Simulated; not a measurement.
Reactions of `NBCBr`.

Calculated with an electronic-structure code (gas phase, PBE0-D4/def2-TZVP geometries, no zero-point term in ΔE). CCSD(T)/CBS is the MP2 limit (def2-TZVPP, def2-QZVPP) plus CCSD(T) − MP2 in def2-TZVPP, frozen cores. This one scheme is used for every species. Functionals use def2-TZVPP. For Br outer-core shells are correlated without core-valence functions, which leaves a few kJ/mol of doubt a bond. Scalar relativity is left out up to krypton. One conformer a species, not always the lowest.

```json
{"reaction": "`NBCBr` + `CCN` → `NBCCN` + `CBr`", "ωB97M-V (kcal/mol)": "4.0", "CCSD(T)/CBS(def2) (kcal/mol)": "4.5"}
{"reaction": "`NBCBr` + NH₃ → `NBCN` + HBr", "ωB97M-V (kcal/mol)": "11.8", "CCSD(T)/CBS(def2) (kcal/mol)": "12.9"}
{"reaction": "`NBCBr` + HBr → `BrCBr` + `BN`", "ωB97M-V (kcal/mol)": "20.5", "CCSD(T)/CBS(def2) (kcal/mol)": "20.3"}
{"reaction": "`NBCBr` + CH₃NH₂ → `CNBN` + `CBr`", "ωB97M-V (kcal/mol)": "-19.5", "CCSD(T)/CBS(def2) (kcal/mol)": "-18.8"}
{"reaction": "`NBCBr` + `C#C[SiH3]` → `[SiH3]C#CCBr` + `BN`", "ωB97M-V (kcal/mol)": "10.0", "CCSD(T)/CBS(def2) (kcal/mol)": "10.3"}
```

Largest T1 diagnostic: 0.013, for `C#C[SiH3]`.

Wall-clock times of runs on species here (2 to 14 atoms): PBE0-D4/def2-TZVPP single point (13 runs), 0.46 to 4.1 s each; PBE0-D4/def2-TZVP vibrational analysis (11 runs), 3.5 s to 2.8 min each. They ran on 2 to 4 threads of various AMD EPYC, Arm Neoverse and Intel Xeon processors (where recorded). Some hosts were shared, and the program was a development build.
